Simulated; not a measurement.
Computed with an electronic-structure code on PBE0-D4/def2-TZVP structures; ΔE is electronic, products minus reactants. CCSD(T)/CBS is the MP2 limit (def2-TZVPP, def2-QZVPP) plus CCSD(T) − MP2 in def2-TZVPP, frozen cores. DFT in def2-TZVPP. HSE06 is defined as in plane-wave codes. Each species was taken in one conformer, which may not be the lowest. Close contacts that the SMILES don't draw, and that count in the energies: H···Al 2.01 Å in `[AlH2][S][AlH][SiH3]`.

`F/C=[CH]/[AlH2]` + `[SiH3][AlH][SH]` → `[AlH2][S][AlH][SiH3]` + `C=CF`  (ligand exchange at the Al–C bond)

```csv
level,ΔE (kcal/mol)
HSE06-D4,-26.6
CCSD(T)/def2-TZVPP,-24.3
```

(1) What does CCSD(T)/CBS give? (Estimate.)

(2) What do rigid-rotor, harmonic-oscillator terms from PBE0-D4/def2-TZVP frequencies (298.15 K, 1 bar) make of the CCSD(T)/CBS value? (Best estimate.)

Largest T1 diagnostic among the species: 0.013.

Results:

(1) Computed: -25.4 kcal/mol. The listed levels differ from it by -1.2, 1.1 kcal/mol.

(2) Computed: ΔZPE = +2.5 kcal/mol, ΔH = -23.4 kcal/mol, ΔS = -28 J/(mol·K), ΔG = -21.4 kcal/mol. Modes under 50 cm⁻¹ make the entropy rough.

From BLYP to BHLYP (50 % exact exchange), in def2-TZVPP and without D4, ΔE moves by −2.4 kcal/mol. Leaving LDA and LC-ωPBE aside and taking each functional with its dispersion term where it has one, the values, not all of them listed here, spread over 4.5 kcal/mol, from PBE0-D4 to BLYP-D4. LDA lies −3.2 kcal/mol from PBE without D4. The D4 term adds −2.4 kcal/mol with B3LYP and −1.3 kcal/mol with PBE0; it sums over pairs of atoms, weighted by their polarisabilities, and B3LYP, whose exchange is more repulsive, gets the larger term.

B3LYP here is the variant with VWN-RPA as its local correlation; programs differ in this.

CCSD(T)/CBS has its own doubt, a few kJ/mol and more with outer-core shells, so smaller differences from it don't rank the levels.

Wall-clock times of runs on species here (6 to 10 atoms): HSE06-D4/def2-TZVPP single point, 1.1 s; BLYP-D4/def2-TZVPP single point (4 runs), 0.9 to 6 s each; LC-wPBE/def2-TZVPP single point (3 runs), 2 to 6 s each; MP2/def2-QZVPP single point (4 runs), 5.5 to 48 s each; CCSD(T)/def2-TZVPP single point (4 runs), 9 s to 10 min each; PBE0-D4/def2-TZVP vibrational analysis (4 runs), 30 s to 4.4 min each. They ran on 2 threads of various Arm Neoverse processors (where recorded). Some hosts were shared, and the program was a development build.
